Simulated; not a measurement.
Born–Oppenheimer molecular dynamics of CH$_{2}$BOSi (6 atoms, charge 0, multiplicity 2). It starts from a relaxed structure.

Theory: UKS B3LYP-D4/def2-SVP.

* ensemble: NVE (velocity Verlet)
* time step: 1 fs
* steps asked: 175
* starting velocities drawn for: 200 K
* seed: 781295

First frame:

```xyz
6
Properties=species:S:1:pos:R:3
B 0.810 -2.210 1.444
C 0.396 -1.377 0.457
O 0.016 -0.605 -0.493
Si -0.718 0.951 -0.436
H -0.321 1.570 -1.732
H -0.183 1.671 0.760
```

(1) How far do the bonds stretch over the last three quarters of this one trajectory? (Pairs bonded in most of those frames.)

Answers

(1) 
```
  bond  mean (Å)  spread (Å)  shortest  longest
 B1–C2     1.358       0.017      1.33     1.39
 C2–O3     1.281       0.022      1.25     1.33
O3–Si4     1.724       0.027      1.67     1.78
Si4–H5     1.491       0.028      1.45     1.53
Si4–H6     1.496       0.015      1.47     1.53
```

Mean temperature of the second half: 103 K. The conserved energy stayed within 0.21 meV per atom of its start (net change 0.12 meV per atom), so the integration is sound. Over the second half the temperature averaged 0.51 of the 200 K drawn at the start: a run that starts near a minimum puts about half its kinetic energy into the potential. A run of 0.17 ps of so small a system gives no equilibrium averages.

Time of the run: 25 min on 2 threads of Arm Neoverse N1 (shared host), peak memory 0.19 GiB.
